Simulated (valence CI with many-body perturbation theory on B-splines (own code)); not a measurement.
Values are calculated unless marked as measured or tabulated.
**Basis-set convergence for Ts¹¹⁰⁺**

Level of theory: valence CI with perturbative core correlation (CI+MBPT): five valence electrons over a frozen Dirac-Fock core [He], radial functions for each j: 9 s, 9 p, 8 d, 6 f, 3 g, 1 h, with the one-electron correlation potential Σ1, the two-electron term Σ2, the three-electron term Σ3, Breit, model QED; selected CI, second order for the rest, scaled by the run's own slope (own B-spline code, finite nucleus).

No measured spectrum was set against this ion. As an estimate, large intervals hold to a few tenths of a per cent, small ones and those within an open d or f shell to about a per cent. Among the levels kept, up to 2300 cm⁻¹ of a level comes from second order outside the variational space, and about a tenth of that is noise between levels of different J, which matters for small intervals. The start configuration was taken from a lighter ion of the sequence.

The reference run has the lowest level (2s^2 2p1/2^2 2p3/2) J=3/2 and an ionisation energy of 44624.7 eV. Its largest variational space holds 20000 state functions.

Levels are named by their leading jj configuration (3d3/2^4 stands for four electrons in 3d with j = 3/2), which in mixed levels can hold well under half, so a name can repeat and another be missing.

Changed runs:
A. basis 6 s, 6 p, 5 d, 3 f, 1 g
B. basis 5 s, 5 p, 4 d, 2 f

Excitation energies of the reference run in × 10³ cm⁻¹, and shifts in cm⁻¹:

| Level | Reference | A | B |
| --- | --- | --- | --- |
| (2s^2 2p1/2 2p3/2^2) J=3/2 | 116002 | +2429 | +2754 |
| (2s^2 2p1/2 2p3/2^2) J=5/2 | 116059 | +2882 | +3600 |
| (2s^2 2p1/2 2p3/2^2) J=1/2 | 117079 | +2340 | +2750 |
| (2s 2p1/2^2 2p3/2^2) J=5/2 | 120388 | +2050 | +1727 |
| (2s 2p1/2^2 2p3/2^2) J=1/2 | 122160 | +1557 | +944 |
| (2s 2p1/2^2 2p3/2^2) J=3/2 | 122201 | +1998 | +1833 |
| (2s^2 2p1/2^2 3s) J=1/2 | 163302 | -201 | -247 |
| (2s^2 2p1/2^2 3p1/2) J=1/2 | 164666 | -341 | -889 |
| (2s^2 2p1/2^2 3p3/2) J=3/2 | 198870 | +386 | +196 |
| (2s^2 2p1/2^2 3d3/2) J=3/2 | 200086 | +1035 | +2187 |
| (2s^2 2p1/2^2 3d5/2) J=5/2 | 206491 | +980 | +1805 |
| (2s^2 2p3/2^3) J=3/2 | 234023 | +3781 | +4321 |
| Ionisation energy (eV) | 44624.7 | +0.058 | +0.026 |

Cost: 3 timed runs behind this took 9.1 to 20 s of wall time each, on one thread of Arm Neoverse V1. The hosts were shared with other jobs, which can slow a run.
